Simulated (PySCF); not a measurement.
Ranking problems on computed properties.

All species are isolated and taken at one optimised geometry, non-relativistic unless stated. Electronic properties by PySCF.

Dipoles, sizes and rotational constants follow the conformer. The torsions of the flexible species, by atom-mapped SMILES:
- `[CH3:1][NH:2][Si@H:3]([SiH3:4])[O:5][SiH3:6]`: C1–N2–Si3–Si4 45°, N2–Si3–O5–Si6 -31°
- `[CH3:1][O:2][C:3](=[O:4])[C:5]([F:6])=[C:7]([F:8])[F:9]`: C1–O2–C3–O4 0°, O2–C3–C5–F6 -1°
- `[CH3:1][NH:2][SiH2:3][SiH2:4][O:5][SiH3:6]`: C1–N2–Si3–Si4 152°, N2–Si3–Si4–O5 -44°, Si3–Si4–O5–Si6 14°
- `[CH3:1][Si@:2]([NH2:3])([SiH3:4])[O:5][SiH3:6]`: C1–Si2–O5–Si6 -120°, H–N3–Si2–C1 -167°, H–N3–Si2–C1 37°
- `[CH3:1]/[CH:2]=[CH:3]\[Se:4][CH3:5]`: C2–C3–Se4–C5 180°
- `[F:1][CH2:2][c:3]1[cH:4][cH:5][c:6]([Cl:7])[o:8]1`: F1–C2–C3–C4 -100°

Task: Rank by lowest singlet excitation, highest first (TDDFT CAM-B3LYP/def2-SVPD at PBE0-D3(BJ)/def2-SVP geometries).
A. `CN[Si@H]([SiH3])O[SiH3]`
B. `CN[SiH2][SiH2]O[SiH3]`
C. `COC(=O)C(F)=C(F)F`
D. `FC1=CC(F)=C2CC2=C1`
E. `C[n+]1ccsc1`
F. `C=C(C#N)C#N`

Result: A (6.00 eV), F (5.88 eV), E (5.71 eV), B (5.56 eV), C (5.40 eV), D (5.30 eV).

Task: Rank by HOMO energy, highest first (CAM-B3LYP/def2-SVPD at PBE0-D3(BJ)/def2-SVP geometries).
A. `CN[SiH2][SiH2]O[SiH3]`
B. `C[Si@](N)([SiH3])O[SiH3]`
C. `COC(=O)C(F)=C(F)F`
D. `C/C=C\[Se]C`
E. `CN[Si@H]([SiH3])O[SiH3]`
F. `C(C#N)(=C)C#N`
G. `C[n+]1ccsc1`

Result: D (-7.01 eV), A (-8.18 eV), E (-8.42 eV), B (-8.86 eV), C (-9.38 eV), F (-10.33 eV), G (-14.28 eV).

Task: Rank by dipole moment, lowest first (CAM-B3LYP/def2-SVPD at PBE0-D3(BJ)/def2-SVP geometries).
A. `C[Si@](N)([SiH3])O[SiH3]`
B. `C/C=C\[Se]C`
C. `FCc1ccc(Cl)o1`
D. `N#CC(C#N)=C`

Result: B (1.08 D), A (1.71 D), C (2.59 D), D (4.46 D).

Task: Rank by static isotropic polarisability, highest first (CAM-B3LYP/def2-SVPD at PBE0-D3(BJ)/def2-SVP geometries).
A. `FCc1ccc(Cl)o1`
B. `C/C=C\[Se]C`
C. `C=C(C#N)C#N`
D. `FC(F)=C(F)C(OC)=O`
E. `C[Si@](N)([SiH3])O[SiH3]`
F. `C[n+]1ccsc1`

Result: E (105.9 au), B (81.2 au), A (75.9 au), F (63.3 au), D (60.1 au), C (55.6 au).

Task: Give the two extremes of that set as polarisability volumes in Å³.

Result: `C=C(C#N)C#N`: 8.24 Å³; `C[Si@](N)([SiH3])O[SiH3]`: 15.70 Å³.

Task: Rank by lowest triplet excitation (Tamm–Dancoff), lowest first (TDA CAM-B3LYP/def2-SVPD at PBE0-D3(BJ)/def2-SVP geometries).
A. `[SiH3][Si@H](O[SiH3])NC`
B. `C=C(C#N)C#N`
C. `CN[SiH2][SiH2]O[SiH3]`
D. `COC(=O)C(F)=C(F)F`
E. `C[n+]1ccsc1`
F. `C[Si@](N)([SiH3])O[SiH3]`

Result: B (3.31 eV), D (3.70 eV), E (3.97 eV), C (5.19 eV), A (5.65 eV), F (6.12 eV).

Task: By how much do the two ends of that ranking differ?

Result: By 2.81 eV, between `C[Si@](N)([SiH3])O[SiH3]` and `C=C(C#N)C#N`.

Task: Rank by electronic spatial extent ⟨r²⟩ about the centre of nuclear charge, highest first (CAM-B3LYP/def2-SVPD at PBE0-D3(BJ)/def2-SVP geometries).
A. `FCc1ccc(Cl)o1`
B. `CN[SiH2][SiH2]O[SiH3]`
C. `Fc1cc2Cc2c(F)c1`
D. `CN[Si@H]([SiH3])O[SiH3]`
E. `C/C=C\[Se]C`
F. `C[n+]1ccsc1`

Result: D (1456 bohr²), B (1357 bohr²), A (1290 bohr²), C (1078 bohr²), E (818 bohr²), F (624 bohr²).

Run times: 9 timed runs behind this (TDDFT CAM-B3LYP/def2-SVPD; inputs of 8 to 17 atoms) needed 36 s to 3.2 min of wall time each (median 2.1 min), on one thread of Arm Neoverse N1 or Intel Xeon Platinum 8259CL (where recorded). Some hosts were shared, so the times are rough.
